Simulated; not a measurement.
Computed with an electronic-structure code on PBE0-D4/def2-TZVP structures; ΔE is electronic, products minus reactants. CCSD(T)/CBS adds triple-zeta CCSD(T) − MP2 to the extrapolated MP2 energy (def2 sets, frozen cores). This one scheme is used for every species. Functionals use def2-TZVPP. B3LYP here is the variant with VWN-RPA as its local correlation; programs differ in this. One conformer a species, not always the lowest.

Reaction (hydrogenolysis of the Al–F bond): `C[CH2][Al]([OH])[F]` + H₂ → `C[CH2][AlH][OH]` + H–F

`C[CH2][Al]([OH])[F]`:

Cartesian coordinates in Å:
```
C 0.965 0.165 1.181
C 0.154 0.908 0.118
Al -0.884 -0.211 -1.081
O -0.873 -1.893 -0.922
F -1.800 0.464 -2.281
H 1.687 -0.520 0.732
H 1.521 0.857 1.819
H 0.325 -0.437 1.830
H 0.810 1.534 -0.499
H -0.538 1.618 0.589
H -1.367 -2.486 -1.486
```

H₂:

Cartesian coordinates in Å:
```
H 0.249 -0.277 -0.015
H -0.249 0.277 0.015
```

`C[CH2][AlH][OH]`:

Cartesian coordinates in Å:
```
C 0.430 0.023 1.331
C -0.241 0.844 0.230
Al -0.478 -0.049 -1.495
O 0.049 -1.648 -1.738
H 1.436 -0.296 1.041
H 0.531 0.584 2.264
H -0.137 -0.883 1.563
H 0.323 1.770 0.050
H -1.228 1.192 0.564
H -1.159 0.628 -2.753
H 0.475 -2.166 -1.056
```

H–F:

Z-matrix (Å, degrees):
```
F
H 1 0.920
```

(1) Is it downhill or uphill in electronic energy at CCSD(T)/CBS, and by how much? (An estimate is asked.)

(2) What do these levels give: B97M-V, BLYP, B3LYP, r2SCAN0, CCSD(T)/def2-SVP, MP2/def2-TZVPP? (Estimate.)

Largest T1 diagnostic among the species: 0.011.

Answers

(1) The calculation gave: Uphill: ΔE = +42.0 kcal/mol.

(2) The calculation gave: B97M-V 40.8, BLYP 43.0, B3LYP 42.5, r2SCAN0 42.6, CCSD(T)/def2-SVP 42.2, MP2/def2-TZVPP 43.2 kcal/mol.

In def2-TZVPP, CCSD(T) changes the Hartree–Fock value by +0.8 kcal/mol (the triples alone add +0.3 kcal/mol) and MP2 changes it by +2.2 kcal/mol. Leaving LDA and LC-ωPBE aside and taking each functional with its dispersion term where it has one, the values, not all of them listed here, spread over 3.7 kcal/mol, from HSE06-D4 to r2SCAN-D4. From r2SCAN to r2SCAN0 (25 % exact exchange), in def2-TZVPP and without D4, ΔE moves by −1.1 kcal/mol.

Wall-clock times of runs on species here (2 to 11 atoms): PBE0-D4/def2-TZVPP single point (4 runs), 0.05 to 2.2 s each on 2 to 4 threads; CCSD(T)/def2-SVP single point (4 runs), 0.1 to 3.7 s each on 2 to 4 threads; HSE06-D4/def2-TZVPP single point, 2.8 s on 2 threads; B97M-V/def2-TZVPP single point (4 runs), 0.15 to 7 s each on 2 to 4 threads; CCSD(T)/def2-TZVPP single point (4 runs), 0.1 s to 1.9 min each on 2 to 4 threads; PBE0-D4/def2-TZVP vibrational analysis (4 runs), 0.15 s to 1.8 min each on 2 to 4 threads. The processor was Arm Neoverse V2 (where recorded). Some hosts were shared, and the program was a development build.
